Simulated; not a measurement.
These are the eigenvalues of the occupied orbitals of an atom or ion with whole-number occupations (eV). Method: Dirac Kohn-Sham, PBE, spin-unpolarised, spherical densities, point nucleus; computed with a radial shooting solver on a logarithmic mesh with Libxc functionals.

1s1/2: -213598.8
2s1/2: -44257.30
2p1/2: -42852.79
2p3/2: -29402.35
3s1/2: -11961.58
3p1/2: -11354.81
3p3/2: -8076.691
3d3/2: -7267.648
3d5/2: -6741.748
4s1/2: -3495.423
4p1/2: -3211.409
4p3/2: -2265.906
4d3/2: -1869.029
4d5/2: -1724.708
4f5/2: -1205.400
4f7/2: -1162.443
5s1/2: -956.9384
5p1/2: -831.0690
5p3/2: -553.2749
5d3/2: -383.1907
5d5/2: -345.4489
6s1/2: -205.8889
6p1/2: -158.8303
5f5/2: -142.3543
5f7/2: -133.8261
6p3/2: -94.5809
6d3/2: -41.1199
6d5/2: -35.1396
7s1/2: -30.8563
7p1/2: -18.5578
7p3/2: -9.4932
7d3/2: -1.1631

Which element is it, and in what charge state? The configuration may be excited. Open shells, if any, fill j = l - 1/2 first.

Answer. Z = 116, livermorium, charge 0: Lv in [Rn] 5f14 6d8 7s2 7p4 7d2. The list shows which subshells hold electrons but not how many an open one holds; the 1s level, -7849.6 hartree, gives Z - s = 125.3 by -(Z - s)^2/2, which with screening and relativity narrows Z to a few neighbours, and the depths of the outer levels then fix element, charge and occupations together.

Time and hardware: the run behind this took 0.3 s of wall time on one thread (processor not recorded).
